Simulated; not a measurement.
Values are calculated unless marked as measured or tabulated.
Kinetic energies: the exact non-interacting value of the Kohn-Sham orbitals and orbital-free approximations, in hartree. Species: Rn [Rn]; Cn [Rn] 5f14 6d10 7s2. Code: a radial shooting solver on a logarithmic mesh with Libxc functionals. Model: non-relativistic Kohn-Sham, LDA (Slater exchange, Perdew-Wang correlation), spin-polarised, spherical densities, point nucleus. Every spin shell is full or empty, so the densities are truly spherical. Functionals are evaluated on that one density, not self-consistently.

| functional | Rn | Cn |
|---|---|---|
| exact | 21854.7 | 40921.3 |
| Thomas-Fermi | 20872 | 39230 |
| von Weizsacker | 7544.4 | 12923 |
| TF + vW | 28417 | 52153 |
| TF + vW/9 | 21710 | 40666 |
| TF + vW/5 | 22381 | 41815 |
| LC94 | 21862 | 40937 |
| Perdew 92 | 21712 | 40669 |
| Thakkar | 21682 | 40567 |
| Pearson | 21679 | 40618 |
| LKT | 25237 | 46658 |
| DePristo-Kress | 21813 | 40839 |

Of two timed runs behind this, the shorter took 0.41 s of wall time and the longer 0.5 s, on one thread (processor not recorded).
